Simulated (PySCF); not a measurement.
Can point charges reproduce the dipole moment of `N#C[C@]([SiH3])(C=O)C[SiH3]`?

Coordinates (GFN2-xTB, Å) and charges (e) from the PBE0/pcSseg-1 density (PySCF):

| atom | x | y | z | Mulliken | IAO | Hirshfeld | ESP-fitted |
| --- | --- | --- | --- | --- | --- | --- | --- |
| N1 | -0.002 | -2.568 | 1.096 | -0.2239 | -0.2403 | -0.2141 | -0.4661 |
| C2 | -0.185 | -1.547 | 0.609 | +0.2062 | +0.1207 | +0.0776 | +0.3574 |
| C3 | -0.432 | -0.269 | 0.023 | -0.8209 | -0.2894 | -0.0512 | -0.1250 |
| Si4 | -2.111 | 0.362 | 0.802 | +0.5754 | +0.6407 | +0.3492 | +0.3407 |
| C5 | -0.735 | -0.386 | -1.426 | +0.3771 | +0.2573 | +0.1299 | +0.3549 |
| O6 | -0.462 | 0.446 | -2.250 | -0.3381 | -0.3836 | -0.1985 | -0.4057 |
| C7 | 0.672 | 0.746 | 0.322 | -0.3900 | -0.5253 | -0.1517 | -0.2220 |
| Si8 | 2.388 | 0.198 | -0.318 | +0.5063 | +0.5997 | +0.3140 | +0.3358 |
| H9 | -2.369 | 1.667 | 0.204 | -0.0438 | -0.0987 | -0.0584 | -0.0492 |
| H10 | -3.162 | -0.606 | 0.507 | -0.0457 | -0.0982 | -0.0609 | -0.0635 |
| H11 | -1.853 | 0.444 | 2.237 | -0.0435 | -0.0936 | -0.0571 | -0.0558 |
| H12 | -1.292 | -1.305 | -1.696 | +0.0984 | +0.1135 | +0.0497 | +0.0303 |
| H13 | 0.396 | 1.688 | -0.154 | +0.1696 | +0.1652 | +0.0445 | +0.1008 |
| H14 | 0.722 | 0.928 | 1.397 | +0.1630 | +0.1546 | +0.0459 | +0.0909 |
| H15 | 2.777 | -1.011 | 0.408 | -0.0546 | -0.1071 | -0.0739 | -0.0735 |
| H16 | 3.310 | 1.294 | -0.019 | -0.0839 | -0.1112 | -0.0729 | -0.0927 |
| H17 | 2.330 | -0.068 | -1.751 | -0.0516 | -0.1044 | -0.0719 | -0.0573 |

Problem. What dipole does each set of charges give (1 e·Å = 4.803 D), and what does the density give?

Solution. The full density gives (-1.51, 2.35, 0.84) D, 2.92 D in size; dipole vectors point from the negative to the positive end.

```tsv
scheme	μx	μy	μz	size (D)	share of the full size (%)	angle to the full dipole (°)
Mulliken	-1.12	1.88	1.12	2.47	85	11
IAO	-1.64	1.42	1.51	2.64	91	23
Hirshfeld	-1.32	1.60	0.50	2.13	73	7
ESP-fitted	-1.48	2.35	0.82	2.89	99	1
```

Problem. Which set comes closest?

Solution. Length of the difference vector: ESP-fitted 0.04 D, Mulliken 0.67 D, Hirshfeld 0.85 D, IAO 1.15 D. Closest: ESP-fitted. The schemes that divide the density aren't constrained to reproduce the dipole.

Problem. What is left for the Hirshfeld atoms' own dipoles?

Solution. The shares of the density sum to the whole, so what Σ q r misses lies in dipoles about the nuclei. The atomic dipoles sum to (-1.51, 2.35, 0.84) − (-1.32, 1.60, 0.50) = (-0.19, 0.75, 0.34) D, 0.85 D in size.

Problem. With the origin at the mean of the coordinates, (0.000, 0.001, -0.001) Å, which are the largest single terms, by size, of the Mulliken dipole along the direction of the full one?

Solution. Si4 +4.47, Si8 -2.85, N1 +1.88, C2 -0.96, H13 +0.90 D; all 17 atoms together +2.42 D. The single terms depend on the origin, their sum doesn't.

Problem. Give the size of the full dipole in other units.

Solution. 2.92 D = 1.147 au = 0.607 e·Å = 9.73 × 10⁻³⁰ C·m.

Isolated species at its GFN2-xTB geometry (one conformer only).

The run behind these numbers computed NMR shieldings as well. On Arm Neoverse V1, one thread, shared host with 32 logical CPUs at a one-minute load of 34, this took 54 s of wall time and 0.91 GiB of memory at its peak.

The values belong to the conformer `[N:1]#[C:2][C@:3]([SiH3:4])([CH:5]=[O:6])[CH2:7][SiH3:8]`: C2–C3–C5–O6 -149°, C2–C3–C7–Si8 60°.
